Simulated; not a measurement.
Ideal-gas functions of FGaHO (`[OH][Ga][F]`) radical at 600 K and 1 bar, from a frequency run at PBE0-D4/def2-TZVP.

Molar mass 105.73 g/mol, point group Cs (symmetry number 1), electronic degeneracy 2, moments of inertia 21.343, 83.677, 105.02 u Å². Harmonic wavenumbers (cm⁻¹, unscaled): 182, 317, 637, 675, 811, 3886.

Use S(trans) = R[1.5 ln M + 2.5 ln T − 1.1517]; rotational temperatures θ = 24.2544 K / I; S(rot) = R[ln(√π/σ · √(T³/θAθBθC)) + 1.5]; for each mode x = 1.438777 ν̃/T, S = R[x/(eˣ − 1) − ln(1 − e⁻ˣ)] and H = RT x/(eˣ − 1); 1 cm⁻¹ = 0.0119627 kJ/mol; R = 8.31446 J/(mol·K).

Question: By hand: the entropy, in J/(mol·K).

Answer: Translation 181.5. Rotation: θ = 1.1364, 0.2899, 0.231 K, giving 107.7. Vibration, mode by mode: 15.27, 10.79, 5.56, 5.16, 3.98, 0.01, in all 40.8. Electronic 5.8. Sum 335.8 J/(mol·K).

Question: By hand: H − E and G − E in kJ/mol, counted from the electronic energy.

Answer: Zero-point energy ½ × 6508 × 0.0119627 = 38.9; thermal vibration 13.0; translation, rotation and pV give 4 RT = 20.0. H − E = 71.9 kJ/mol, and G − E = 71.9 − 600 × 335.8/1000 = -129.6 kJ/mol.

Vibration gives 12 % of the entropy. The sum counts one conformer and one mirror image; others add a mixing term.

Wall times of runs on this molecule (4 atoms): PBE0-D4/def2-TZVP relaxation, 9.5 s; PBE0-D4/def2-TZVP vibrational analysis, 24 s. They ran on 2 threads (processor not recorded). The program was a development build.
